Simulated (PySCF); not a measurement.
An unknown is described by computed data only.

Formula: C5H7ClN2Si.

| Property | Result |
| --- | --- |
| Triplet | lowest triplet excitation (Tamm–Dancoff): 6.38 eV [TDA CAM-B3LYP/def2-SVPD] |
| UV, first state | lowest singlet excitation: 7.20 eV (172 nm, f = 0.000) [TDDFT CAM-B3LYP/def2-SVPD] |
| 13C NMR | chemical shifts (computed TMS as zero) by class: 116.8 (1 C), 116.0 (1 C), 66.4 (1 C), 33.0 (1 C), 17.3 (1 C) ppm [GIAO PBE0/pcSseg-1] |
| NMR, other nuclei | isotropic shieldings of nuclei other than C and H, by class: -48 (1 N), -45 (1 N), 420 (1 Si), 752 (1 Cl) ppm [GIAO PBE0/pcSseg-1] |
| Rotational structure | rotational constants A, B, C: 1.472, 0.807, 0.663 GHz [GFN2-xTB] |
| Polarisability | 102.4 au [CAM-B3LYP/def2-SVPD] |
| UV, strongest line | among the 8 lowest singlet transitions: S6 at 8.06 eV (154 nm, f = 0.006) [TDDFT CAM-B3LYP/def2-SVPD] |

The electronic properties come from PySCF, for the isolated species, density fitting. Levels stand in brackets. One conformer (not necessarily the lowest) at the GFN2-xTB geometry, without solvent, vibrations or thermal averaging. Each NMR value is the plain mean over a class of atoms that symmetry, rotation or inversion makes alike.

Task: Propose a structure and show how it fits.

Result: Numbering: `[N:1]#[C:2][CH:3]([C:4]#[N:5])[C@@H:6]([Cl:7])[CH2:8][SiH3:9]`. Its formula, C5H7ClN2Si, gives 4 degrees of unsaturation: 0 rings and 4 π bonds in the structure found. 5 carbons fall into 5 classes; from least to most shielded: nitrile carbon [C2] (116.8 ppm), nitrile carbon [C4] (116.0 ppm), sp3 C–Cl carbon [C6] (66.4 ppm), sp3 carbon next to a nitrile [C3] (33.0 ppm), sp3 carbon bound to silicon [C8] (17.3 ppm). The other shieldings belong to: -48 ppm, nitrile nitrogen [N5]; -45 ppm, nitrile nitrogen [N1]; 420 ppm, SiH3 silicon [Si9]; 752 ppm, alkyl chlorine [Cl7]. The optimised geometry has point group C1 and is an asymmetric top. Structure: `N#CC(C#N)[C@@H](Cl)C[SiH3]`. Computed isomers that give other values at the same levels: `[SiH3]Nc1ccc(Cl)nc1` (13C chemical shifts (computed TMS as zero) by class: 150.9 (1 C), 146.4 (1 C), 142.1 (1 C), 129.4 (1 C), 124.8 (1 C) ppm); `C=Cc1c(Cl)ncn1[SiH3]` (13C chemical shifts (computed TMS as zero) by class: 143.8 (1 C), 141.4 (1 C), 133.1 (1 C), 128.4 (1 C), 121.9 (1 C) ppm); `C=C(Cl)c1cncn1[SiH3]` (13C chemical shifts (computed TMS as zero) by class: 147.6 (1 C), 141.4 (1 C), 139.2 (1 C), 137.9 (1 C), 114.6 (1 C) ppm). The assignments are read from this structure; whether some other isomer fits the data as well wasn't checked. The mirror image fits equally.

Shape of the structure used: `[N:1]#[C:2][CH:3]([C:4]#[N:5])[C@@H:6]([Cl:7])[CH2:8][SiH3:9]`: C2–C3–C6–Cl7 173°, C3–C6–C8–Si9 -174°.

Wall times with 16 atoms in the input: PBE0/pcSseg-1 NMR shielding (4 runs), 35 to 97 s each; TDDFT CAM-B3LYP/def2-SVPD, 2.7 min. They ran on one thread of various Arm Neoverse and Intel Xeon processors. Each time covers all that its run computed. The hosts were shared, so the times are rough.
